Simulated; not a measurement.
Harmonic frequencies (cm⁻¹) at PBE0-D4/def2-TZVP from the program: 80, 105, 157, 189, 253, 370, 522, 568, 666, 679, 730, 759, 809, 867, 895, 907, 929, 1151, 1273, 1369, 1444, 1450, 1646, 2180, 2588, 3048, 3130, 3139, 3590, 3683.

Each molecule was computed in one conformer, which needn't be the lowest.

Question: Which molecule is it?
A. `C[Se][B](N)[GaH2]`
B. `BC[SiH](N)F`
C. `C[SiH2]B(N)F`
D. `C[SiH](F)BN`

Answer: D.

Wall times of runs on species here: PBE0-D4/def2-TZVP vibrational analysis (4 runs), 54 s to 2 min each. They ran on 2 to 4 threads of various AMD EPYC and Intel Xeon processors, plus one NVIDIA H100 GPU for one of the runs. Shared hosts and GPUs; development build.
